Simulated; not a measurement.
Results of a calculation; reference values are marked as such.
All-electron atom: Po2+ in [Hg] 6p1 6d1 (not the ground configuration).

Code: a radial shooting solver on a logarithmic mesh with Libxc functionals. Model: Dirac Kohn-Sham, PBE, spin-unpolarised, spherical densities, finite nucleus; open shells fill j = l - 1/2 first; Fermi nuclear charge, rms radius 5.5628 fm.

Energy parts (eV):
| part | energy |
|---|---|
| total | -605155.01 |
| kinetic | 710081.21 |
| electron-nucleus | -1534465.59 |
| Hartree | 230286.39 |
| exchange-correlation | -11057.02 |

Orbitals (lengths in bohr, moments of r in powers of bohr; <r^-3> diverges for s and p1/2; r(max) is where P^2 peaks):
| orbital | occ. | eigenvalue (eV) | r(max) | <r> | <r^-3> | <r^4> |
|---|---|---|---|---|---|---|
| 1s1/2 | 2 | -93056.05 | 0.009480 | 0.01554 | - | 3.139e-07 |
| 2s1/2 | 2 | -16797.95 | 0.05549 | 0.06468 | - | 0.00004450 |
| 2p1/2 | 2 | -16155.87 | 0.04041 | 0.05291 | - | 0.00002605 |
| 2p3/2 | 4 | -13699.75 | 0.04836 | 0.06208 | 25480 | 0.00004326 |
| 3s1/2 | 2 | -4092.158 | 0.1562 | 0.1681 | - | 0.001600 |
| 3p1/2 | 2 | -3799.725 | 0.1453 | 0.1587 | - | 0.001379 |
| 3p3/2 | 4 | -3247.918 | 0.1612 | 0.1754 | 6077 | 0.002000 |
| 3d3/2 | 4 | -2767.219 | 0.1250 | 0.1521 | 1070 | 0.001301 |
| 3d5/2 | 6 | -2650.679 | 0.1293 | 0.1571 | 863.6 | 0.001452 |
| 4s1/2 | 2 | -967.5874 | 0.3501 | 0.3700 | - | 0.03446 |
| 4p1/2 | 2 | -839.4684 | 0.3472 | 0.3704 | - | 0.03604 |
| 4p3/2 | 4 | -702.5737 | 0.3793 | 0.4052 | 1516 | 0.05123 |
| 4d3/2 | 4 | -493.7961 | 0.3696 | 0.4079 | 244.0 | 0.05786 |
| 4d5/2 | 6 | -468.2469 | 0.3793 | 0.4189 | 192.3 | 0.06413 |
| 4f5/2 | 6 | -196.7464 | 0.3325 | 0.4261 | 43.53 | 0.08910 |
| 4f7/2 | 8 | -190.7678 | 0.3369 | 0.4321 | 41.15 | 0.09414 |
| 5s1/2 | 2 | -191.9730 | 0.7543 | 0.8103 | - | 0.7720 |
| 5p1/2 | 2 | -146.8233 | 0.7870 | 0.8593 | - | 1.012 |
| 5p3/2 | 4 | -119.6879 | 0.8622 | 0.9464 | 296.8 | 1.495 |
| 5d3/2 | 4 | -55.8457 | 0.9812 | 1.145 | 34.01 | 3.657 |
| 5d5/2 | 6 | -52.3678 | 1.010 | 1.182 | 26.21 | 4.182 |
| 5f5/2 | 0 | -6.2104 | 3.672 | 4.369 | 0.2477 | 945.4 |
| 5f7/2 | 0 | -6.1818 | 3.716 | 4.411 | 0.2285 | 971.3 |
| 6s1/2 | 2 | -35.7943 | 1.752 | 1.955 | - | 26.74 |
| 6p1/2 | 1 | -25.2203 | 1.988 | 2.266 | - | 50.10 |
| 6p3/2 | 0 | -21.8388 | 2.209 | 2.513 | 36.54 | 75.23 |
| 6d3/2 | 1 | -10.7123 | 3.239 | 3.753 | 2.547 | 389.0 |
| 6d5/2 | 0 | -10.4497 | 3.333 | 3.847 | 2.018 | 426.6 |
| 7s1/2 | 0 | -11.5935 | 4.163 | 4.461 | - | 682.4 |

The highest occupied level is 6d3/2 at -10.712 eV. The configuration is held as typed, so some empty levels lie below it. The electron density at the nucleus is 3.216e+06 e/bohr^3.

Run on one thread of a shared host, so times are rough (Arm Neoverse N1): 0.26 s of CPU time, 0.26 s wall, 15 iterations on 2338 mesh points.
